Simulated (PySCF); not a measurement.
Dipole moment of molecules with a metal or metalloid centre, at PBE and at PBE0.

Values in D, from PySCF. Where two bases are given, the first is that of PBE. PBE0 is a level with its own limits.

| system | basis | PBE | PBE0 | PBE − PBE0 |
|---|---|---|---|---|
| Ga(Me)2(NH2) singlet | def2-TZVP | 0.46 | 0.36 | 0.10 |
| Ge(F)(Me)2(Et) singlet | def2-SVP | 2.50 | 2.70 | -0.19 |
| [CH3][Al]([CH3])[NH][Al]([OH])[OH] singlet | def2-TZVP | 0.28 | 0.28 | 0.00 |
| C[SiH](C)/C=C/[SiH2]F singlet | def2-SVP | 1.60 | 1.74 | -0.14 |
| Si(H)2(Cl)(Vi) singlet | def2-TZVP | 1.89 | 1.99 | -0.10 |
| B(H)(Cl)(Vi) singlet | def2-TZVP | 1.83 | 1.96 | -0.13 |
| C[Si](C)(C)/C=C/[SiH2]Cl singlet | def2-SVP | 2.08 | 2.13 | -0.05 |
| Zn(I)(Et) singlet | def2-TZVP | 2.31 | 2.33 | -0.01 |
| F[SiH2]O[SiH2]O[SiH3] singlet | def2-TZVP | 0.73 | 0.81 | -0.07 |
| Sn(F)2(SiH3)2 singlet | def2-TZVP | 3.98 | 4.25 | -0.27 |
| Ga(H)(F)(NH2) singlet | def2-TZVP | 2.70 | 2.76 | -0.06 |
| Ge(H)(NH2)3 singlet | def2-TZVP | 1.17 | 1.22 | -0.05 |
| Sn(Me)2 singlet | def2-TZVP | 0.14 | 0.15 | -0.01 |
| C[Si](O)(O)C[Si](C)(O)O singlet | def2-SVP | 2.33 | 2.39 | -0.06 |
| Se(Br)(OSiH3) singlet | def2-TZVP | 1.16 | 1.22 | -0.06 |
| [CH3][Ge]([CH3])([CH3])[S]B(O)O singlet | def2-SVP | 1.21 | 1.22 | -0.01 |
| [OH][Al]([OH])[O][SiH2]O[SiH](Cl)Cl singlet | def2-TZVP | 0.57 | 0.53 | 0.05 |
| Ge(H)2(Et)(NMe2) singlet | def2-SVP | 1.07 | 1.11 | -0.04 |
| Si(F)(Me)(Et)(Vi) singlet | def2-SVP | 1.64 | 1.75 | -0.11 |
| Sn(H)3(OAc) singlet | def2-TZVP | 0.90 | 0.95 | -0.05 |
| Sn(H)(Et)(Vi)2 singlet | def2-SVP | 0.71 | 0.70 | 0.01 |
| Mo(O)(Cl)4 singlet | def2-TZVP | 0.91 | 1.10 | -0.19 |
| Ga(H)2(Cl)(NH3) singlet | def2-TZVP | 5.74 | 5.83 | -0.09 |
| Ga(H)2(NHMe) singlet | def2-TZVP | 1.18 | 0.97 | 0.20 |

The mean difference from PBE0 is -0.06 D (median -0.05) and the mean absolute one 0.09 D (median 0.06); PBE lies above in 5 and below in 19 of 24 cases. It is closest for [CH3][Al]([CH3])[NH][Al]([OH])[OH] singlet (0.00), Sn(H)(Et)(Vi)2 singlet (0.01), [CH3][Ge]([CH3])([CH3])[S]B(O)O singlet (-0.01) and furthest off for Sn(F)2(SiH3)2 singlet (-0.27), Ga(H)2(NHMe) singlet (0.20), Ge(F)(Me)2(Et) singlet (-0.19).
